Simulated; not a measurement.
The gradient vanishes at this geometry of [Mo(O)2(OH)2]+ (point group C1).

```xyz
7

Mo     0.3165    -0.3014     0.1036
O      1.2068     1.4193    -0.5832
O      1.2296    -0.7620     1.3974
O     -0.4000    -1.6290    -0.9069
H     -0.9469    -2.0209    -1.6049
O     -0.7221     1.3192     0.4364
H     -0.6839     1.9750     1.1576
```
Charge +1, spin multiplicity 4.

Task: A frequency calculation with B3LYP (VWN5)/def2-TZVP with def2 ECPs, unrestricted as run follows. What does it show?

Result: Minimum. Harmonic wavenumbers (cm⁻¹): 95, 140, 172, 236, 249, 298, 380, 454, 488, 561, 656, 823 (the lowest ones). At this level the state lies 278.2 kJ/mol above the end found at multiplicity 2. At this point <S²> = 3.76. Spin–orbit coupling is left out, which matters for heavy atoms.
